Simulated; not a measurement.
Values are calculated unless marked as measured or tabulated.
Po, 84 electrons, occupied as [Xe] 4f14 5d8.5 6s1.5 6p6 (fractional occupations, a model configuration).

Code: a radial shooting solver on a logarithmic mesh with Libxc functionals. Model: scalar-relativistic Kohn-Sham, PBEsol, spin-polarised, spherical densities, finite nucleus; open shells are filled with parallel spins first (spin-orbit coupling, left out, can overturn this in heavy ions); Fermi nuclear charge, rms radius 5.5628 fm.

Energy parts (eV):
total: -603487.55
kinetic: 686368.63
electron-nucleus: -1509238.57
Hartree: 230168.54
exchange-correlation: -10786.15

Orbitals (lengths in bohr, moments of r in powers of bohr; <r^-3> diverges for s and p1/2; r(max) is where P^2 peaks):
| orbital | occ. | eigenvalue (eV) | <1/r> | <r^4> | r(max) | <r^-3> |
|---|---|---|---|---|---|---|
| 1s up | 1 | -93189.60 | 105.1 | 3.139e-07 | 0.009484 | - |
| 1s down | 1 | -93189.57 | 105.1 | 3.139e-07 | 0.009484 | - |
| 2s up | 1 | -16830.24 | 24.72 | 0.00004483 | 0.05527 | - |
| 2s down | 1 | -16830.03 | 24.72 | 0.00004483 | 0.05527 | - |
| 2p up | 3 | -14366.22 | 21.54 | 0.00003778 | 0.04623 | 32550 |
| 2p down | 3 | -14366.05 | 21.54 | 0.00003778 | 0.04623 | 32550 |
| 3s up | 1 | -4092.711 | 9.158 | 0.001601 | 0.1559 | - |
| 3s down | 1 | -4092.607 | 9.158 | 0.001601 | 0.1559 | - |
| 3p up | 3 | -3390.854 | 8.239 | 0.001806 | 0.1565 | 7621 |
| 3p down | 3 | -3390.743 | 8.239 | 0.001806 | 0.1565 | 7621 |
| 3d up | 5 | -2694.849 | 7.718 | 0.001386 | 0.1275 | 911.1 |
| 3d down | 5 | -2694.688 | 7.718 | 0.001386 | 0.1275 | 911.1 |
| 4s up | 1 | -959.4377 | 3.958 | 0.03437 | 0.3496 | - |
| 4s down | 1 | -959.2277 | 3.958 | 0.03437 | 0.3496 | - |
| 4p up | 3 | -729.3627 | 3.546 | 0.04639 | 0.3697 | 1902 |
| 4p down | 3 | -729.1582 | 3.546 | 0.04636 | 0.3697 | 1902 |
| 4d up | 5 | -469.2844 | 3.193 | 0.06131 | 0.3748 | 202.4 |
| 4d down | 5 | -469.0463 | 3.193 | 0.06122 | 0.3749 | 202.4 |
| 4f up | 7 | -183.6892 | 2.815 | 0.09096 | 0.3344 | 42.16 |
| 4f down | 7 | -183.4046 | 2.817 | 0.09044 | 0.3343 | 42.20 |
| 5s up | 1 | -181.7834 | 1.700 | 0.7529 | 0.7522 | - |
| 5s down | 1 | -180.6985 | 1.703 | 0.7496 | 0.7515 | - |
| 5p up | 3 | -115.6830 | 1.466 | 1.285 | 0.8371 | 382.4 |
| 5p down | 3 | -114.4253 | 1.469 | 1.282 | 0.8361 | 384.1 |
| 5d up | 5 | -41.3347 | 1.149 | 3.564 | 0.9865 | 29.32 |
| 5d down | 3.5 | -39.9750 | 1.149 | 3.612 | 0.9854 | 29.35 |
| 6s up | 1 | -20.6186 | 0.6651 | 27.27 | 1.726 | - |
| 6s down | 0.5 | -19.8030 | 0.6571 | 28.68 | 1.736 | - |
| 6p up | 3 | -7.6223 | 0.4999 | 91.23 | 2.149 | 42.69 |
| 6p down | 3 | -7.1931 | 0.4895 | 99.41 | 2.178 | 40.25 |

The highest occupied level is 6p down at -7.193 eV. The density falls to 0.001 e/bohr^3 at r = 4.67 bohr. Spin moment in Bohr magnetons: 2. The spin density at the nucleus is 222.8 e/bohr^3 (1s 0.3, 2s -2.0, 3s 0.1, 4s 2.0, 5s -12.2, 6s 234.6). Summed over all electrons, <r^2> = 78.98 bohr^2, which gives a Langevin (diamagnetic) susceptibility term of -62.6 x 10^-6 cm^3/mol. The electron density at the nucleus is 3.483e+06 e/bohr^3 (large components only).

Run time: the calculation behind this took 0.29 s (wall time) on one thread (processor not recorded).
